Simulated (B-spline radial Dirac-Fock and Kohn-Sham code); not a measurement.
**Magnetic form factor of the 5f shell of Bk¹²⁺**

System: berkelium as Bk¹²⁺ in the configuration 1s2 2s2 2p6 3s2 3p6 3d10 4s2 4p6 4d10 4f14 5s2 5p6 5d10 5f3 6s2 6p2.

Input of the calculation (task.json; shells as n, l, electrons):

```json
{"items": [{
  "Z": 97,
  "q": 12,
  "cfg": [[1, 0, 2], [2, 0, 2], [2, 1, 6], [3, 0, 2], [3, 1, 6], [3, 2, 10], [4, 0, 2], [4, 1, 6], [4, 2, 10], [4, 3, 14], [5, 0, 2], [5, 1, 6], [5, 2, 10], [5, 3, 3], [6, 0, 2], [6, 1, 2]],
  "A": 247,
  "rrms": 5.8153,
  "do": ["scatter"],
  "s": [0.0, 0.04, 0.06, 0.07, 0.08, 0.1, 0.13, 0.16, 0.2, 0.24, 0.3, 0.37, 0.46, 0.57, 0.7, 0.86, 1.06, 1.31, 1.62, 2.0, 2.47, 3.05, 3.77],
  "pz": [0, 0.1, 0.2, 0.3, 0.4, 0.5, 0.6, 0.8, 1.0, 1.2, 1.4, 1.6, 1.8, 2.0, 2.5, 3.0, 4.0, 5.0, 7.0, 10.0, 15.0, 20.0, 30.0, 40.0, 60.0, 100.0],
  "hv_scatter": [1000, 8047.8, 10000, 17479.3, 30000, 200000, 500000, 1000000]
}]}
```

Command: `python xray_run.py task.json out`

These are calculated numbers from a radial atomic solver; the model is configuration-average Dirac-Fock orbitals. ⟨j_K⟩ is the integral of the 5f radial density with the spherical Bessel function j_K(4πsr), s = sin θ/λ.

```csv
s (Å⁻¹),⟨j0⟩,⟨j2⟩,⟨j4⟩,⟨j6⟩
0,1.0000,0.0000,0.0000,0.0000
0.04,0.9882,0.0047,0.0000,0.0000
0.06,0.9736,0.0105,0.0000,0.0000
0.07,0.9642,0.0142,0.0001,0.0000
0.08,0.9535,0.0184,0.0001,0.0000
0.1,0.9282,0.0283,0.0003,0.0000
0.13,0.8815,0.0462,0.0009,0.0000
0.16,0.8256,0.0671,0.0019,0.0000
0.2,0.7402,0.0978,0.0044,0.0001
0.24,0.6467,0.1294,0.0084,0.0003
0.3,0.5015,0.1734,0.0178,0.0011
0.37,0.3412,0.2120,0.0340,0.0032
0.46,0.1727,0.2334,0.0602,0.0088
0.57,0.0410,0.2177,0.0925,0.0207
0.7,-0.0226,0.1623,0.1179,0.0400
0.86,-0.0218,0.0849,0.1209,0.0630
1.06,0.0120,0.0199,0.0926,0.0777
1.31,0.0357,-0.0059,0.0461,0.0704
```

Radial moments of the shell: ⟨r²⟩ = 1.008, ⟨r⁴⟩ = 1.574, ⟨r⁶⟩ = 3.522 in powers of bohr.
